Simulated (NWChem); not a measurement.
```
          SMILES         formula  geometry optimised at
-  -------------  --------------  ---------------------
A         O[SiH]  SiH2O, singlet          PBE0/def2-SVP
B    Br/C(F)=C/F         C2HBrF2          PBE0/def2-SVP
C        F/C=C\F          C2H2F2          PBE0/def2-SVP
D  C(/Cl)(=C\F)F         C2HClF2          PBE0/def2-SVP
```

Rank by solvation free energy in water, lowest first, as NWChem gives it at PBE0/def2-SVP with SMD on gas-phase geometries.

A (-4.5 kcal/mol), C (0.4 kcal/mol), B (1.1 kcal/mol), D (1.7 kcal/mol)
